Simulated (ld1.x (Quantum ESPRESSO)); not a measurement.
How hard is this polonium PAW potential?

```
Element                 : Po
Generator               : ld1.x (Quantum ESPRESSO) 7.5
Type                    : PAW
Functional              : PW91
Relativity              : scalar-relativistic
Frozen core             : [Kr] 4d10 4f14 5s2
Valence charge          : 22
Reference configuration : 5p6 5d10 6s2 6p4
Partial waves           : 6s (bound): rcut 1.75, rcutus 2.00 bohr; 6s channel at 0.3 Ry: rcut 1.75, rcutus 2.00 bohr; 5p (bound): rcut 1.20, rcutus 1.30 bohr; 6p (bound): rcut 1.20, rcutus 1.30 bohr; 5d (bound): rcut 1.70, rcutus 1.85 bohr; 5d channel at -2.05 Ry: rcut 1.70, rcutus 1.85 bohr
Local potential         : all-electron potential smoothed inside 1.60 bohr (lloc = -2)
Core correction         : Bessel-smoothed model core inside 1.30 bohr
Augmentation charge     : BESSEL, radius 1.25 bohr
```

The pseudo-atom Hamiltonian at the reference potential is diagonalised in spherical Bessel functions j_l(qr) that vanish at 20 bohr, with q² up to the cutoff. All-electron valence levels (Ry): 6s -1.2485, 5p -7.8081, 6p -0.4170, 5d -2.4447.

Question: How do the lowest levels (Ry) of each channel move with the cutoff, and are there ghosts?

Answer:

| cutoff (Ry) | s #1 | s #2 | p #1 | p #2 | p #3 | d #1 | d #2 | f #1 | f #2 | Σ f·Δε (mRy) |
| --- | --- | --- | --- | --- | --- | --- | --- | --- | --- | --- |
| 8 | -1.2465 | -0.0550 | -4.5268 | -0.1173 | 0.0550 | -0.9867 | 0.0618 | 0.1163 | 0.2296 | 35472.7 |
| 15 | -1.2481 | -0.0554 | -6.8011 | -0.2576 | 0.0374 | -2.0671 | 0.0570 | 0.1163 | 0.2295 | 10456.9 |
| 25 | -1.2484 | -0.0555 | -7.6171 | -0.3427 | 0.0303 | -2.4245 | 0.0548 | 0.1163 | 0.2295 | 1646.6 |
| 40 | -1.2485 | -0.0555 | -7.7945 | -0.3850 | 0.0272 | -2.4439 | 0.0543 | 0.1163 | 0.2295 | 219.1 |
| 55 | -1.2485 | -0.0555 | -7.8068 | -0.4080 | 0.0256 | -2.4446 | 0.0543 | 0.1163 | 0.2295 | 45.4 |
| 80 | -1.2485 | -0.0555 | -7.8079 | -0.4168 | 0.0249 | -2.4447 | 0.0543 | 0.1163 | 0.2295 | 3.4 |
| 110 | -1.2485 | -0.0555 | -7.8081 | -0.4169 | 0.0249 | -2.4447 | 0.0543 | 0.1163 | 0.2295 | 1.2 |
| 160 | -1.2485 | -0.0555 | -7.8082 | -0.4170 | 0.0249 | -2.4447 | 0.0543 | 0.1163 | 0.2295 | 0.3 |
| 400 | -1.2485 | -0.0555 | -7.8082 | -0.4170 | 0.0249 | -2.4447 | 0.0543 | 0.1163 | 0.2295 | 0.0 |

Result: no extra level below or beside the all-electron valence levels (s, p, d, f tested); 10 mRy is reached at 80 Ry and 1 mRy at 120 Ry.

Timing: the run behind this took 4.4 s of wall time on one thread (processor not recorded).
